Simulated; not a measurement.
Reactions of CH₆AlClOSi, SMILES `[CH3][Al]([Cl])[O][SiH3]`.

Isolated molecules relaxed with PBE0-D4/def2-TZVP; ΔE leaves out vibrations. CCSD(T)/CBS adds triple-zeta CCSD(T) − MP2 to the extrapolated MP2 energy (def2 sets, frozen cores). This one scheme is used for every species, atoms too. Open shells (•) are unrestricted, without spin–orbit coupling. Spin–orbit coupling would lower the free atoms: a little for Al, C, Cl, O, Si. For Br, Ga outer-core shells are correlated without core-valence functions, so the limit isn't a true one: a few kJ/mol of doubt a bond, and 10 to 20 or more in all where bonds break to atoms. Scalar relativity is left out up to krypton. One conformer a species, not always the lowest.

(1) Order these by ΔE at CCSD(T)/CBS, lowest first. (Estimate.)
A. `[CH3][Al]([Cl])[O][SiH3]` + H₂S → `[CH3][Al]([SH])[Cl]` + `O[SiH3]`
B. `[CH3][Al]([Cl])[O][SiH3]` → Al• + C• + Cl• + 6 H• + O• + Si•
C. `[CH3][Al]([Cl])[O][SiH3]` + HBr → `[CH3][Al]([Cl])[Br]` + `O[SiH3]`
D. `[CH3][Al]([Cl])[O][SiH3]` + `[GaH2][GaH2]` → `[SiH3][O][Al]([Cl])[GaH2]` + `[CH3][GaH2]`
E. `[CH3][Al]([Cl])[O][SiH3]` + H₂O → `[OH][Al]([Cl])[O][SiH3]` + CH₄
F. `[CH3][Al]([Cl])[O][SiH3]` + H₂ → `[CH3][AlH][O][SiH3]` + HCl
G. `[CH3][Al]([Cl])[O][SiH3]` → `[SiH3]O[CH2][AlH][Cl]`
H. `[CH3][Al]([Cl])[O][SiH3]` + HBr → `[SiH3][O][Al]([Cl])[Br]` + CH₄

Largest T1 diagnostic: 0.018, for Al•.

## Answers

(1) H (-155.6 kJ/mol), E (-128.2 kJ/mol), C (-1.6 kJ/mol), D (+23.8 kJ/mol), A (+46.8 kJ/mol), F (+154.8 kJ/mol), G (+281.2 kJ/mol), B (+3953.5 kJ/mol).

Wall-clock times of runs on species here (2 to 11 atoms): PBE0-D4/def2-TZVP relaxation (17 runs), 0.15 s to 2.9 min each; PBE0-D4/def2-TZVP vibrational analysis (16 runs), 0.15 s to 3.7 min each. They ran on 2 to 4 threads of various AMD EPYC, Arm Neoverse and Intel Xeon processors (where recorded). Some hosts were shared with other jobs. The program was a development build.
